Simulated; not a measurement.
Molecular dynamics of BBrFH$_{4}$N

Input:

```yaml
crystal:
  periodic: [false, false, false]
  atoms:
    - { symbol: B, position_ang: [-0.005866, -0.042468, 0.266228] }
    - { symbol: "N", position_ang: [-0.010618, 0.107419, 1.756603] }
    - { symbol: H, position_ang: [-0.796994, -0.301827, 2.256959] }
    - { symbol: H, position_ang: [0.876683, -0.071447, 2.22579] }
    - { symbol: F, position_ang: [1.179657, -0.14984, -0.294116] }
    - { symbol: H, position_ang: [-1.022317, -0.279985, -0.323239] }
    - { symbol: Br, position_ang: [-0.368909, 2.711961, 0.561847] }
    - { symbol: H, position_ang: [-0.182234, 1.359688, 1.601328] }
basis:
  gaussian: { orbitals: def2-SVP }
hamiltonian:
  xc: pbe0
  dispersion: d4
md:
  timestep: 0.5
  n_steps: 200
  ensemble: nve
  temperature: 300.0
  initial_velocities: maxwell_boltzmann
  seed: 3732
```

Run as:

```bash
$ dft run input.yaml --threads 2 --pin off --max-ram 3072MiB --backend cpu --events-out ev --progress --plain --runs-dir out
```

It starts at the highest image of a converged band, a first-order saddle point between two minima.

Output, in part (step lines, the closing report, with atoms numbered from 0):

```
md step     0: t =     0.00 fs  T =   300.0 K  F+E_penalty+E_count = -74971.48537523 eV  E_kin = 0.232668 eV  conserved = -74971.25270723 eV  (25 SCF iters)
[... lines left out ...]
Total energy: -74971.76703157 eV, -2755.1616207214 hartree
Atom 0 at     0.145032    -0.766779     0.448212 Å, force    -0.337244    -1.043913     0.487784 eV/Å
Atom 1 at     0.151796    -0.885543     1.866080 Å, force     0.255495     0.686299    -2.019153 eV/Å
Atom 2 at    -0.655833    -1.232250     2.351844 Å, force    -0.012491    -0.109736     0.356019 eV/Å
Atom 3 at     0.975317    -0.620080     2.375585 Å, force     0.114497     0.034826     0.602905 eV/Å
Atom 4 at     1.169833    -0.284163    -0.248305 Å, force     0.230640     0.233804     0.412363 eV/Å
Atom 5 at    -0.754936    -1.256120    -0.196287 Å, force    -0.222508     0.252161     0.104840 eV/Å
Atom 6 at    -0.423795     3.041043     0.507125 Å, force     0.290559    -0.881911     0.534291 eV/Å
Atom 7 at    -0.028612     1.825974     1.231200 Å, force    -0.318948     0.828470    -0.479050 eV/Å
Dipole moment:    -0.049003    -0.306017     0.585376 e Å
```

The steps, from the saved trajectory:

```tsv
time (fs)	T (K)	potential energy less start (eV)	conserved less start (meV/atom)
0.0	300	0.000	0.00
3.0	223	0.060	0.04
6.0	134	0.129	0.04
9.0	86	0.167	0.06
12.0	123	0.138	0.04
15.0	155	0.113	0.04
18.0	177	0.096	0.03
21.0	143	0.122	0.05
24.0	120	0.140	0.03
27.0	102	0.154	0.06
30.0	165	0.105	0.04
33.0	251	0.038	0.03
36.0	330	-0.023	0.03
39.0	371	-0.055	0.04
42.0	419	-0.092	0.02
45.0	435	-0.104	0.04
48.0	463	-0.126	0.05
51.0	591	-0.226	0.02
54.0	652	-0.272	0.03
57.0	681	-0.295	0.02
60.0	687	-0.300	0.03
63.0	688	-0.300	0.04
66.0	679	-0.294	0.02
69.0	670	-0.287	0.06
72.0	751	-0.350	0.02
75.0	771	-0.365	0.02
78.0	748	-0.347	0.02
81.0	703	-0.312	0.05
84.0	710	-0.318	0.01
87.0	674	-0.290	0.04
90.0	676	-0.291	0.04
93.0	720	-0.326	0.02
96.0	736	-0.338	0.01
99.0	682	-0.296	0.04
```

The run went to its last step. The conserved energy stayed within 0.061 meV per atom of its start (net change 0.059 meV per atom), so the integration is sound. The system heated up, since it started high on the potential surface and ran downhill. A run of 0.1 ps of so small a system gives no equilibrium averages. The orbitals stay closed-shell, which can raise the energy where a bond breaks towards radicals; this wasn't checked here.

The step under study would form B1–Br7, N2–H8 and break B1–N2, Br7–H8. These pairs go: B1–Br7 2.79 → 3.85 Å, N2–H8 1.27 → 2.79 Å, B1–N2 1.50 → 1.42 Å, Br7–H8 1.72 → 1.47 Å. In the last frame they stand as before the step (other bonds may differ from the relaxed reactants and products). It ends as BFH3N + BrH. Pairs count as bonded within 1.25 times the sum of covalent radii (0.12 Å more for H–H).

Last frame:

```xyz
8
Properties=species:S:1:pos:R:3
B 0.145 -0.767 0.448
N 0.152 -0.885 1.866
H -0.656 -1.232 2.352
H 0.975 -0.620 2.376
F 1.170 -0.284 -0.248
H -0.755 -1.256 -0.196
Br -0.424 3.041 0.507
H -0.029 1.826 1.231
```

The run took 6.9 min on 2 threads of Arm Neoverse V1 (shared host), peak memory 0.2 GiB.
